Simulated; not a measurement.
Relaxations of different proposals for one formula. CH6GaN. Multiplicity 1 throughout.

Each start was first relaxed at a cheaper level, as named. Atoms are numbered as in the pre-relaxed start A:

```xyz
9

N      0.0933    -0.5280    -0.1833
C      1.2284     0.2365     0.3063
Ga    -1.6583    -0.0047    -0.2945
H      0.3460    -1.4635    -0.4924
H      2.0037     0.3799    -0.4677
H      0.8935     1.2346     0.6236
H      1.7122    -0.2409     1.1775
H     -2.6570    -1.0665    -0.8725
H     -1.9620     1.4524     0.2030
```
Charge 0, spin multiplicity 1.

A. C[NH][GaH2]; pre-relaxed with PBE-D3(BJ)/def2-TZVP
B. [CH3][GaH][NH2]; pre-relaxed with PBE-D3(BJ)/def2-TZVP
C. N[CH2][GaH2]; pre-relaxed with PBE-D3(BJ)/def2-TZVP

Question: Which start leads to the lowest structure found with frozen-core MP2/def2-TZVP, restricted?

Answer: B (final structure: same bonds; Cs).

```json
[
 {"": "A", "first stationary point": "minimum", "final structure": "same bonds", "point group": "Cs", "ΔE (kcal/mol)": "18.4"},
 {"": "B", "first stationary point": "minimum", "final structure": "same bonds", "point group": "Cs", "ΔE (kcal/mol)": "0.0"},
 {"": "C", "first stationary point": "minimum", "final structure": "same bonds", "point group": "C1", "ΔE (kcal/mol)": "39.5"}
]
```

ΔE is the electronic energy of the final structure above the lowest one found. Bonds are judged by distance (1.2 times the sum of covalent radii, 1.32 for bridging hydrogen, 1.5 where pieces are held stiffly; atoms across a flat four-ring of two O, N, S or halogen bridges, and doubly bridged s-block atoms, are not joined). A few starts can't show that the lowest structure is among them. Each isomer stands in the conformation that its start led to.
